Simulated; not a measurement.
CCl3, charge -1, singlet, at a GFN2-xTB geometry (a gas-phase anion); CCSD/3-21G run with an electronic-structure code.

Starting point, a job that works:

The program was given this input:
Input:
```yaml
crystal:
  periodic: [false, false, false]
  atoms:
    - {symbol: C, position_ang: [-0.01109338, -0.01005188, 0.65819826]}
    - {symbol: Cl, position_ang: [0.00076126, 1.66832402, -0.05198398]}
    - {symbol: Cl, position_ang: [1.44532711, -0.83228868, -0.06582593]}
    - {symbol: Cl, position_ang: [-1.44217306, -0.83248762, -0.11449536]}
basis:
  gaussian:
    orbitals: 3-21G.json
total_charge: -1
magnetization: {spin_polarized: false}
correlation: {method: ccsd}
```
The basis file holds 3-21G in the JSON format of the Basis Set Exchange.

It converges to -1409.73764 Eh.

Edit:
```diff
 total_charge: -1
-magnetization: {spin_polarized: false}
+magnetization: {spin_polarized: true, initial_magnetization: 2}
 correlation: {method: ccsd}
```

Problem. What does the program do after this edit?

Solution. 2 unpaired electrons were typed, another state of the same parity. The run ends without an error, but with the wrong result: -1409.61685 Eh against -1409.73764 Eh for the correct input (75.8 kcal/mol). Signs: <S^2> 2.01 in place of 0.00.

Edit:
```diff
     orbitals: 3-21G.json
-total_charge: -1
-magnetization: {spin_polarized: false}
 correlation: {method: ccsd}
```

Problem. Predict the outcome of the edited job.

Solution. The charge and magnetization lines were left out, so the charge is 0 and the neutral doublet radical is computed. The run ends without an error, but with the wrong result: -1409.67258 Eh against -1409.73764 Eh for the correct input (40.82 kcal/mol). Signs: <S^2> 0.75 in place of 0.00.

Edit:
```diff
     orbitals: 3-21G.json
-total_charge: -1
+total_charge: -1.5
 magnetization: {spin_polarized: false}
```

Problem. What does the program do after this edit?

Solution. The charge isn't a whole number. The program stops before any SCF cycle: `Error: invalid value for 'total_charge': a molecule in open space takes a whole number`.

Edit:
```diff
 crystal:
-  periodic: [false, false, false]
   atoms:
```

Problem. What happens when this is run?

Solution. periodic was left out. The program stops before any SCF cycle: `Error: YAML parse error: error: line 2 column 3: crystal: missing field 'lattice' (a structure is typed as 'lattice' and 'atoms', a molecule's as 'atoms' in Å alone, or read from a run's directory, 'checkpoint')`.
